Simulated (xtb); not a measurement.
xtb was given this input. It sets ethylene carbonate, whose ground state is a closed-shell singlet, to an excited triplet at a geometry not relaxed for that state. Electronic smearing spreads the hole over two close-lying orbitals:
```
$ xtb mol.xyz --gfn 1 --chrg 0 --uhf 2 --json

# file mol.xyz
10

O      2.02364805    -0.10196367    -0.02219553
C      0.84129222    -0.04238941    -0.00922736
O      0.02528031    -1.10906625     0.06015929
C     -1.32923011    -0.70405933     0.05664352
C     -1.25265770     0.83415051    -0.02832517
O      0.13529665     1.10097540    -0.06192051
H     -1.80468390    -1.05510197     0.97634301
H     -1.82913313    -1.15234299    -0.80606914
H     -1.71042935     1.23221471    -0.93778897
H     -1.68598012     1.32945573     0.84462318
```

### Question
Estimate the Mulliken partial charges in atom order that GFN1-xTB (xtb 6.7.1) returns for this input.

### Answer
O1 -0.41, C2 0.54, O3 -0.39, C4 0.19, C5 0.19, O6 -0.39, H7 0.07, H8 0.07, H9 0.07, H10 0.07

### Question
Estimate the dipole moment that GFN1-xTB returns for this input.

### Answer
7.72 D

### Question
Estimate the total energy that GFN1-xTB returns for this input.

### Answer
-22.3476 Eh
